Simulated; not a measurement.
Calculated with an electronic-structure code (gas phase, PBE0-D4/def2-TZVP geometries, no zero-point term in ΔE). CBS: MP2 limit from def2 TZ/QZ plus the TZ coupled-cluster correction, frozen cores. This one scheme is used for every species. Each species was taken in one conformer, which may not be the lowest.

`O[SiH](Cl)C1=CC1` + `N[SiH](O)F` → `O[Si@H](F)N[Si@H](O)Cl` + `C1=CC1`  (ligand exchange at the Si–C bond)

```tsv
level	ΔE (kcal/mol)
HF/def2-TZVPP	-12.5
HF/def2-QZVPP	-12.5
```

Task: What does CCSD(T)/CBS give? (Estimate.)

Result: The calculation gave: -12.3 kcal/mol. The listed levels differ from it by -0.2, -0.2 kcal/mol.

Largest T1 diagnostic among the species: 0.011.

From PBE to PBE0 (25 % exact exchange), in def2-TZVPP and without D4, ΔE moves by −1.0 kcal/mol. The D4 term adds −1.4 kcal/mol with B3LYP and −0.7 kcal/mol with PBE0; it sums over pairs of atoms, weighted by their polarisabilities, and B3LYP, whose exchange is more repulsive, gets the larger term.

CCSD(T)/CBS has its own doubt, a few kJ/mol and more with outer-core shells, so smaller differences from it don't rank the levels.

B3LYP here is the variant with VWN-RPA as its local correlation; programs differ in this.

Wall-clock times of runs on species here: PBE0-D4/def2-TZVP vibrational analysis (3 runs), 9.5 s to 4.4 min each. They ran on 2 to 4 threads of various AMD EPYC and Arm Neoverse processors. Shared hosts; development build.
